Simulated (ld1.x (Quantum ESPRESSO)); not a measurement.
# Ta (Z = 73): excitation energies, all-electron against ultrasoft

```json
{
  "Element": "tantalum",
  "Generator": "ld1.x (Quantum ESPRESSO) 7.5",
  "Type": "ultrasoft",
  "Functional": "PBE",
  "Relativity": "scalar-relativistic",
  "Frozen core": "[Xe] 4f14",
  "Valence charge": "5",
  "Reference configuration": "5d3 6s1.75 6p0.25",
  "Partial waves": "6s (bound): rcut 2.05, rcutus 2.80 bohr; 6s channel at -0.05 Ry: rcut 2.05, rcutus 2.80 bohr; 6p (bound): rcut 4.15, rcutus 4.50 bohr; 6p channel at 1.85 Ry: rcut 4.15, rcutus 4.50 bohr; 5d (bound): rcut 1.65, rcutus 1.75 bohr; 5d channel at 0.15 Ry: rcut 1.65, rcutus 1.75 bohr",
  "Local potential": "all-electron potential smoothed inside 1.45 bohr (lloc = -1)",
  "Core correction": "none",
  "Augmentation charge": "built from norm-conserving waves at rcut, not smoothed further"
}
```

Energies are relative to the spin-unpolarised reference configuration 5d3 6s1.75 6p0.25; without spin polarisation the order of configurations can differ from experiment. Not all tests gave a result: test run stopped at test 4 of 7 (negative rho).

Its overlap operator is not positive definite in a basis up to 400 Ry (lowest eigenvalue p -0.52), so the file is unfit for use: the generalised eigenproblem breaks down once the basis is large enough, and its test numbers describe a broken file.

```tsv
valence configuration	charge	ΔE all-electron (eV)	error AE − PS (meV)
5d3 6s2 6p0	0	-1.020	+1.4
5d3 6s1 6p0	+1	7.448	+12
5d3 6s0 6p0	+2	22.420	+138
```

Levels in the configuration 5d3 6s2 6p0:

```tsv
level	all-electron (eV)	pseudo (eV)
5d	-3.591	-3.581
6s	-5.442	-5.450
```

Note: ghost state, extra bound levels that the all-electron valence spectrum of the same l lacks: s at -321.2 eV (p not tested). A true bound ghost makes a file unfit for plane-wave use.

Time and hardware: the calculation behind this took 1.4 s (wall time) on one thread (processor not recorded).
